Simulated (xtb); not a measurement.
Here is a job for xtb.
```
$ xtb mol.xyz --gfn 1 --chrg 0 --uhf 0 --json

# file mol.xyz
3

Te    -0.00025927     0.04373338     0.00203842
H     -1.13139252    -1.14269398    -0.07705391
H      1.14487465    -1.13144164    -0.02894369
```

What does this run give for the partial charges in atom order, HOMO-LUMO gap, dipole moment, total energy?


| Item | Value |
|---|---|
| partial charges in atom order | Te1 -0.06, H2 0.03, H3 0.03 |
| HOMO-LUMO gap | 4.77 eV |
| dipole moment | 0.01 D |
| total energy | -4.843126 Ha |
